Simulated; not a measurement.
Input (B2PLYP/def2-TZVPD):

Input:
```yaml
crystal:
  periodic: [false, false, false]
  atoms:
    - {symbol: C, position_ang: [2.30113124, -0.67248191, -0.54409755]}
    - {symbol: C, position_ang: [1.24316614, 0.40795028, -0.88053814]}
    - {symbol: C, position_ang: [0.31318285, 0.77660995, 0.22907681]}
    - {symbol: C, position_ang: [-0.93249085, 0.19919952, 0.47988244]}
    - {symbol: C, position_ang: [-1.77589449, 0.44169484, 1.55905621]}
    - {symbol: C, position_ang: [-1.45830311, -0.80354771, -0.53992950]}
    - {symbol: H, position_ang: [2.90714781, -0.35299621, 0.30895553]}
    - {symbol: H, position_ang: [2.97822005, -0.87595553, -1.39092307]}
    - {symbol: H, position_ang: [1.81176607, -1.60810127, -0.26039411]}
    - {symbol: H, position_ang: [0.69079812, 0.05366889, -1.76147532]}
    - {symbol: H, position_ang: [1.80140125, 1.29323566, -1.23055398]}
    - {symbol: H, position_ang: [0.70133519, 1.48172856, 0.96250031]}
    - {symbol: H, position_ang: [-2.74622066, -0.03373820, 1.63072658]}
    - {symbol: H, position_ang: [-1.50393061, 1.14034871, 2.34416856]}
    - {symbol: H, position_ang: [-2.46174645, -1.13652897, -0.26830292]}
    - {symbol: H, position_ang: [-0.81616325, -1.68861569, -0.61067873]}
    - {symbol: H, position_ang: [-1.50735838, -0.36959567, -1.54472432]}
basis:
  gaussian:
    orbitals: def2-TZVPD
hamiltonian:
  xc: {name: B2PLYP}
total_charge: -1
magnetization: {spin_polarized: false}
correlation: {electrons: outside_noble_gas}
```

Output:

```
Functional definition: B2PLYP
integrals: 1.13 GiB planned
2239 factors; integrals over basis functions are off by at most 1.0e-3 eV
0.49 GiB of the device are held for the grids
1.78 GiB of device memory are held for the factors and their scratch space
mean field: 2.65 GiB planned
mean field evaluation 1: about -6380.6109 eV, gradient 5.0e1 eV
mean field evaluation 2: about -6380.6339 eV, gradient 5.0e1 eV
mean field evaluation 4: about -6386.4905 eV, gradient 1.3e1 eV
mean field evaluation 8: about -6387.0405 eV, gradient 3.9e-1 eV
mean field evaluation 16: about -6387.0415 eV, gradient 1.9e-3 eV
mean field -6387.04149624 eV, -234.7194456945 hartree, gradient 2.7e-6 eV, S^2 0.000000; 0 other end points of the search recorded, 0 dependent functions left out
6 core orbitals not correlated
reference -6387.04171940 eV, -234.7194538957 hartree; 18, 18 occupied and 297, 297 virtual orbitals, 2239 factors
second order -34.29403033 eV of doubles, -0.00000000 eV of singles
Total energy: -6396.30110759 eV, -235.0597301354 hartree
```

It need not be the lowest isomer of its formula. Whether it binds its extra electron was not tested at this geometry.
